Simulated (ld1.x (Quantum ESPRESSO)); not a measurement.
## Plane-wave convergence, RRKJ potential for lutetium

ld1.x (Quantum ESPRESSO) 7.5 input, shortened:

```
&input
   title='Lu', zed=71., rel=1, dft='PZ', iswitch=3,
   config='[Xe] 4f13 5d2 6s2 6p0'
 /
 &inputp
   pseudotype=2, tm=.false., rho0=0.001, lloc=0,
   nlcc=.false.
 /
4
5P  2  1   6.00   0.00  1.55  1.55  0.0
5D  3  2   2.00   0.00  2.96  2.96  0.0
4F  4  3  13.00   0.00  1.15  1.15  0.0
5S  1  0   2.00   0.00  1.35  1.35  0.0
 &test
   configts(1)='4f13 5s2 5p6 5d2 6s2 6p0'
 /
```

Occupied shells without a wave of their own: 6s. They enter only through the test configuration that unscreens the potential.

The pseudo-atom Hamiltonian at the reference potential is diagonalised in spherical Bessel functions j_l(qr) that vanish at 20 bohr, with q² up to the cutoff. All-electron valence levels (Ry): 5p -2.5723, 6p -0.1076, 5d -0.2194, 4f -1.2483, 5s -4.8014, 6s -0.3800.

Q: How do the lowest levels (Ry) of each channel move with the cutoff, and are there ghosts?

A:

| cutoff (Ry) | p #1 | p #2 | p #3 | d #1 | f #1 | f #2 | s #1 | s #2 | Σ f·Δε (mRy) |
| --- | --- | --- | --- | --- | --- | --- | --- | --- | --- |
| 8 | -2.1795 | -0.0809 | 0.0540 | -0.1232 | 0.1050 | 0.2192 | -4.1214 | -0.3265 | 21631.4 |
| 15 | -2.4045 | -0.0988 | 0.0495 | -0.2154 | 0.1049 | 0.2191 | -4.3323 | -0.3378 | 19652.6 |
| 25 | -2.4458 | -0.1005 | 0.0491 | -0.2194 | 0.1049 | 0.2191 | -4.6845 | -0.3742 | 18619.4 |
| 35 | -2.5264 | -0.1050 | 0.0481 | -0.2194 | 0.1049 | 0.2190 | -4.7649 | -0.3874 | 17948.6 |
| 50 | -2.5681 | -0.1078 | 0.0476 | -0.2194 | 0.1049 | 0.2190 | -4.7725 | -0.3885 | 17681.1 |
| 70 | -2.5720 | -0.1081 | 0.0475 | -0.2194 | 0.1049 | 0.2190 | -4.7948 | -0.3902 | 17609.4 |
| 100 | -2.5723 | -0.1082 | 0.0475 | -0.2194 | 0.1047 | 0.1963 | -4.7999 | -0.3911 | 17593.0 |
| 140 | -2.5723 | -0.1082 | 0.0475 | -0.2194 | -1.1600 | 0.1050 | -4.8012 | -0.3911 | 1148.4 |
| 180 | -2.5723 | -0.1082 | 0.0475 | -0.2194 | -1.2445 | 0.1050 | -4.8014 | -0.3912 | 49.6 |
| 260 | -2.5724 | -0.1082 | 0.0475 | -0.2194 | -1.2480 | 0.1050 | -4.8014 | -0.3912 | 4.4 |
| 400 | -2.5724 | -0.1082 | 0.0475 | -0.2194 | -1.2483 | 0.1050 | -4.8014 | -0.3912 | 0.0 |

Result: no extra level below or beside the all-electron valence levels (p, d, f, s tested); 10 mRy is reached at 230 Ry and 1 mRy at over 300 Ry.

No test is counted, since the test run did not reproduce the reference configuration.

Timing: the calculation behind this took 7 s on one thread (processor not recorded).
